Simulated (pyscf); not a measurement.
H₂B–CH₂–CH₃ → H₂B–CH₂–CH₃ (concerted two-bond exchange; singlet surface; B–C, C–H broken, C–H, B–C formed). Optimised with ωB97X-D3(BJ)/def2-SVP in PySCF. Correlated levels are frozen-core, on RHF or UHF. ΔMP2 is the change of the MP2 total energy from the triple- to the quadruple-zeta basis. Energies in kcal/mol from the reactant's lowest minimum found.

```json
[
 {"level": "ωB97X-D3(BJ)/def2-TZVP", "barrier": "41.6", "reaction energy": "0.0"},
 {"level": "PBE/def2-TZVP", "barrier": "34.9", "reaction energy": "0.0"},
 {"level": "PBE0-D3(BJ)/def2-TZVP", "barrier": "37.5", "reaction energy": "0.0"},
 {"level": "M06-2X/def2-TZVP", "barrier": "___", "reaction energy": "0.0"},
 {"level": "ωB97M-D3(BJ)/def2-TZVP", "barrier": "40.4", "reaction energy": "0.0"},
 {"level": "HF/def2-TZVP", "barrier": "56.1", "reaction energy": "0.0"},
 {"level": "CCSD(T)/def2-TZVPP + ΔMP2(QZVPP)", "barrier": "___", "reaction energy": "0.0"}
]
```

**Question.** What belongs in the gaps?

**Answer.** 
- M06-2X/def2-TZVP, barrier: 39.5
- CCSD(T)/def2-TZVPP + ΔMP2(QZVPP), barrier: 41.4

Of the functionals in the table, ωB97X-D3(BJ) is closest to CCSD(T)/def2-TZVPP + ΔMP2(QZVPP) in the barrier (0.2 kcal/mol apart) and PBE least close (6.5 kcal/mol); that level has limits of its own. On the reactant side the descent ends in another rotational arrangement (no frequencies were run there, so it may be a saddle of internal rotation and not a conformer), 1.2 kcal/mol over the lowest minimum found and 40.4 kcal/mol under the saddle at ωB97X-D3(BJ). On the product side the descent ends in the same kind of arrangement, equally unchecked, 1.2 kcal/mol over the lowest minimum found and 40.4 kcal/mol under the saddle at ωB97X-D3(BJ). H₂B–CH₂–CH₃ lies 15.0 kcal/mol over its isomer H₃C–BH–CH₃, and others may lie lower still (electronic energy, ωB97M-D3(BJ)). This is the saddle that the search found; another between the same sides may lie lower. The CCSD(T) − MP2 part came from the unnamed code, without density fitting, on the same reference.
